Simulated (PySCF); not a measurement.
Compound: C10H7O (charge -1).
Atom-mapped SMILES: `[O-:1][c:2]1[cH:3][cH:4][c:5]2[cH:6][cH:7][cH:8][cH:9][c:10]2[cH:11]1`

Structure used (GFN2-xTB), in Å, numbered top down from 1:
```
atom  x, y, z in Å
O1    -3.368   -1.764   -0.320
C2    -2.353   -1.034   -0.204
C3    -2.468    0.406   -0.067
C4    -1.393    1.224    0.059
C5    -0.073    0.716    0.065
C6     1.054    1.535    0.192
C7     2.324    1.010    0.197
C8     2.496   -0.378    0.072
C9     1.417   -1.205   -0.055
C10    0.090   -0.701   -0.065
C11   -1.021   -1.522   -0.193
H12   -3.472    0.817   -0.069
H13   -1.529    2.299    0.159
H14    0.911    2.607    0.288
H15    3.190    1.654    0.296
H16    3.501   -0.788    0.077
H17    1.559   -2.275   -0.151
H18   -0.874   -2.593   -0.291
```

Definitions: NICS(0) = −σiso at the ring centroid; NICS(1) = −σiso and NICS(1)zz = −σzz at ±1 Å along the ring normal z. Level: GIAO PBE0/pcSseg-1 (PySCF, non-relativistic, gas phase) on the GFN2-xTB geometry, one conformer.

Ring bond lengths (Å), with Mayer bond orders in brackets: C2–C3 1.452 (1.14), C3–C4 1.356 (1.58), C4–C5 1.415 (1.23), C5–C10 1.432 (1.22), C10–C11 1.387 (1.34), C11–C2 1.419 (1.26); C5–C6 1.399 (1.34), C6–C7 1.374 (1.50), C7–C8 1.404 (1.30), C8–C9 1.365 (1.56), C9–C10 1.420 (1.23), C10–C5 1.432 (1.22).

Problem. What do the NICS probes read (ppm)?

Solution. 
```json
{"ring": "C2–C3–C4–C5–C10–C11", "type": "6-membered carbocycle; formal bonds all aromatic", "NICS(0)": "-5.7", "NICS(1), two faces": "-8.8 / -8.8", "NICS(1)zz, two faces": "-20.2 / -20.1", "rms pucker (Å)": "0.00", "centre to ring atoms, mean (Å)": "1.41"}
{"ring": "C5–C6–C7–C8–C9–C10", "type": "6-membered carbocycle; formal bonds all aromatic", "NICS(0)": "-5.7", "NICS(1), two faces": "-8.4 / -8.4", "NICS(1)zz, two faces": "-19.5 / -19.5", "rms pucker (Å)": "0.00", "centre to ring atoms, mean (Å)": "1.40"}
```

Problem. What can be read from them?

Solution. 
- C2–C3–C4–C5–C10–C11: mean NICS(1)zz -20.1 ppm, shielded. For a flat ring without four-coordinate atoms the NICS criterion counts such a value as aromatic, though in fused rings the probe also feels the neighbouring ring.
- C5–C6–C7–C8–C9–C10: mean NICS(1)zz -19.5 ppm, shielded.

Problem. What does the geometric index give? Use HOMA with the parameters of Krygowski (1993).

Solution. 
- C2–C3–C4–C5–C10–C11: HOMA 0.63 = 1 − EN − GEO, with mean bond length 1.410 Å, EN = α(Ropt − mean)² = 0.124 and GEO = α × variance = 0.246.
- C5–C6–C7–C8–C9–C10: HOMA 0.83 = 1 − EN − GEO, with mean bond length 1.399 Å, EN = α(Ropt − mean)² = 0.030 and GEO = α × variance = 0.142.

Problem. What field does 11.7 T along the ring normal induce along that normal at the first NICS(1) probe listed for ring C5–C6–C7–C8–C9–C10, 1 Å off the ring?

Solution. NICSzz × B0 = -19.5 ppm × 11.7 T = -228 μT, against the applied field.

Problem. List the ring angles and the Hirshfeld charges of the ring atoms.

Solution. 
- C2–C3–C4–C5–C10–C11: C2 114.5° (+0.042 e), C3 122.9° (-0.096 e), C4 121.6° (-0.085 e), C5 117.4° (-0.042 e), C10 120.2° (-0.023 e), C11 123.3° (-0.141 e); sum 720.0° against 720° for a flat convex ring.
- C5–C6–C7–C8–C9–C10: C5 119.7° (-0.042 e), C6 121.4° (-0.078 e), C7 119.4° (-0.116 e), C8 120.6° (-0.090 e), C9 121.6° (-0.084 e), C10 117.2° (-0.023 e); sum 720.0° against 720° for a flat convex ring.

Problem. What are the shieldings of the ring atoms and their hydrogens in the same run (means over atoms taken as equivalent)?

Solution. 
```
atoms                     environment  σ isotropic (ppm)  principal values of the symmetric part, first atom (ppm)
   C2  aromatic carbon bearing oxygen                7.9                                       -66.4, -21.6, 111.8
   C3              aromatic CH carbon               51.5                                        -37.4, 54.3, 137.7
   C4              aromatic CH carbon               55.6                                        -49.0, 67.2, 148.7
   C5     ring-fusion aromatic carbon               63.4                                          -5.4, 7.9, 187.8
   C6              aromatic CH carbon               55.8                                        -45.1, 56.3, 156.0
   C7              aromatic CH carbon               76.3                                        -20.0, 80.8, 168.2
   C8              aromatic CH carbon               61.4                                        -46.5, 62.0, 168.6
   C9              aromatic CH carbon               61.6                                        -31.8, 64.3, 152.2
  C10     ring-fusion aromatic carbon               44.0                                        -40.8, -6.9, 179.7
  C11              aromatic CH carbon               74.2                                          8.1, 83.4, 131.1
  H12               aromatic hydrogen              25.15                                          22.6, 24.3, 28.5
  H13               aromatic hydrogen              24.56                                          20.7, 24.3, 28.7
  H14               aromatic hydrogen              24.72                                          21.2, 24.6, 28.4
  H15               aromatic hydrogen              25.73                                          22.2, 27.1, 27.9
```

The list is cut; further classes of hydrogen are left out.

Run time: the PBE0/pcSseg-1 NMR shielding run behind this (18 atoms in its input) took 67 s of wall time on one thread (processor not recorded).
